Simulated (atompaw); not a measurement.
**Pseudopotential generation for Po: PAW (atompaw), PBEsol, scalar-relativistic.**

atompaw 4.2.0.5 input, output lines left out:

```
Po 84
GGA-PBESOL scalarrelativistic loggrid 2001 logderivrange -4 5 226
6 6 5 4 0 0
6 1 4
0 0 0
c
c
c
c
c
v
c
c
c
c
v
c
c
v
c
2
2.55 2.30 2.05 1.75
y
-0.25
n
y
2.95
n
y
-1.3
n
custom rrkj gramschmidtortho sinc
bessel
2.55
2.55
2.55
2.55
2.55
2.55
```

All-electron outer shells of the reference configuration (PBEsol, scalar-relativistic, ld1.x):

```
shell  level (eV)  outermost node (bohr)  outermost maximum (bohr)
   5s     -171.91                   0.43                      0.76
   5p     -106.14                   0.47                      0.83
   5d      -33.20                   0.50                      0.99
   6s      -16.97                   0.96                      1.79
   6p       -5.65                   1.11                      2.30
```

Problem. Does the generator finish with these settings?

Solution. Yes, a potential is produced.

Problem. Estimate the cutoffs (Ry, on a coarse ladder) from which the occupation-weighted sum of valence levels, in a spherical-Bessel basis at the reference potential, stays within 10 and 1 mRy of its value at 400 Ry.

Solution. 18 Ry and 30 Ry.

Problem. What does a ghost test show?

Solution. No extra level below or beside the all-electron valence levels (s, p, d, f tested).

Problem. Is the overlap operator S = 1 + Σ q|β⟩⟨β| positive definite (Bessel basis up to 400 Ry)?

Solution. Yes: its lowest eigenvalue is 0.04 (d channel).

Problem. Which valence shell sets the plane-wave cutoff?

Solution. 5d: its level needs 18 Ry to come within 1 mRy, against 10 Ry for 6p.

Cost: the atompaw run behind this took 9.1 s of wall time on one thread (processor not recorded).
